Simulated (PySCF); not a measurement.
A species of formula C5H4OS has this rotational fingerprint, computed with PBE0-D3(BJ)/def2-SVP geometry optimisation, gas phase in PySCF:

- Rotational constants: A = 7805, B = 1302, C = 1116 MHz
- Dipole components: |μa| = 3.57 D, |μb| = 0.06 D, |μc| = 0.00 D
- Inertial defect: 0.00 u·Å²
- κ: -0.94

**Question.** Which structure is it? (One computed conformer of each.)
A. `[S:1]=[CH:2][c:3]1[cH:4][cH:5][cH:6][o:7]1` with S1–C2–C3–C4 0°
B. `[O:1]=[CH:2][c:3]1[cH:4][cH:5][s:6][cH:7]1` with O1–C2–C3–C4 179°
C. 4H-pyran-4-thione, `c1cc(cco1)=S`
D. 4H-thiopyran-4-one, `O=c1ccscc1`

**Answer.** A. It is S=Cc1ccco1, a near-prolate asymmetric top, point group Cs. The candidates at the same level (rigid rotor, commonest isotopes):

```
    SMILES  A (MHz)  B (MHz)  C (MHz)  μa (D)  μb (D)  μc (D)  Δ (u·Å²)  point group                        rotor
S=Cc1ccco1     7805     1302     1116    3.57    0.06    0.00      0.00           Cs  near-prolate asymmetric top
O=c1ccscc1     5035     1896     1377    3.72    0.00    0.00      0.00          C2v               asymmetric top
S=c1ccocc1     5965     1606     1265    4.25    0.00    0.00      0.00          C2v               asymmetric top
O=Cc1ccsc1     6018     1551     1233    2.54    1.65    0.00      0.00           Cs               asymmetric top
```

`S=c1ccocc1` has A 24 % too low; `O=c1ccscc1` has B 46 % too high; `O=Cc1ccsc1` has A 23 % too low. In the right answer the mirror of this Cs structure is the ab plane, so μc vanishes by symmetry. No structure here is proved a minimum.

Run times: 4 timed runs behind this (PBE0-D3(BJ)/def2-SVP geometry optimisation; inputs of 11 atoms) needed 24 to 44 s of wall time each, on one thread of Arm Neoverse V1 (where recorded). Some hosts were shared, so the times are rough.
